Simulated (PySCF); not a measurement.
Species: C2H5FSe.
Atom-mapped SMILES: `[F:1][CH2:2][CH2:3][SeH:4]` (hydrogens: H5, H6 on C2; H7, H8 on C3; H9 on Se4)

Method: PBE0-D3(BJ)/def2-SVP geometry optimisation, gas phase in PySCF.

Q: Give the optimised bond lengths and angles.

A: 
| bond | length (Å) | order |
| --- | --- | --- |
| F1–C2 | 1.373 | single |
| C2–C3 | 1.511 | single |
| C3–Se4 | 1.950 | single |
| C2–H5, C2–H6 | 1.103 | single |
| C3–H7, C3–H8 | 1.100 | single |
| Se4–H9 | 1.472 | single |

Bonds in one row agree within 0.01 Å and their mean is given. Orders are formal, as drawn. A selection of angles:
| angle | degrees |
| --- | --- |
| F1–C2–C3 | 109.7 |
| F1–C2–H5 | 108.7 |
| C3–C2–H5 | 110.7 |
| C3–C2–H6 | 110.5 |
| H5–C2–H6 | 108.1 |
| C2–C3–Se4 | 112.4 |
| C2–C3–H7 | 111.3 |
| C2–C3–H8 | 110.3 |
| Se4–C3–H7 | 109.7 |
| Se4–C3–H8 | 105.2 |
| H7–C3–H8 | 107.6 |
| C3–Se4–H9 | 95.0 |

Dihedral angles: F1–C2–C3–Se4 -177° (antiperiplanar); H9–Se4–C3–C2 -69° (synclinal). The mirror-image conformer, all signs reversed, is as good.

The 4 heavy atoms lie in one plane (0.018 Å rms).

Not checked by PBE0-D3(BJ)/def2-SVP frequencies. The numbers are those of one conformer (F1–C2–C3–Se4 -177°, C2–C3–Se4–H -69°).

Timing: the PBE0-D3(BJ)/def2-SVP geometry optimisation behind this (9 atoms in its input) needed 10 s (wall time) on one thread (processor not recorded).
